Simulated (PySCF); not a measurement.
PySCF input:

```python
from pyscf import gto, scf, dft

mol = gto.M(
    atom='''
    C    -2.20232997    0.36865996    0.01102231
    C    -0.88935941   -0.26485235    0.21857224
    O     0.12739174    0.56792628   -0.39174387
    C     1.39105730    0.16047673   -0.23473757
    O     1.74746086   -0.82177251    0.35381159
    H    -3.10147462   -0.22141977    0.10728324
    H    -2.27945651    1.43958565   -0.10371999
    H    -0.63826483   -0.37796957    1.28218443
    H    -0.83819859   -1.26671598   -0.21681845
    H     2.06236625    0.87158363   -0.73461295
    ''',
    basis='def2-tzvpd',
    charge=0,
    spin=1,
    verbose=4,
)

mf = dft.UKS(mol, xc='tpssh').density_fit(auxbasis='def2-universal-jkfit')
mf.grids.level = 3
mf.conv_tol = 1e-9
mf.max_cycle = 100
mf.max_memory = 1500
mf.kernel()
if not mf.converged:
    mf = mf.newton()
    mf.kernel(mf.make_rdm1())
for _ in range(2):
    mo, _, stable, _ = mf.stability(return_status=True)
    if stable:
        break
    mf.kernel(mf.make_rdm1(mo, mf.mo_occ))
mf.analyze()
```

### Question
Which total energy does the run end on?

### Answer
-267.83051 Eh (TPSSh/def2-TZVPD).

It need not be the lowest isomer of its formula.
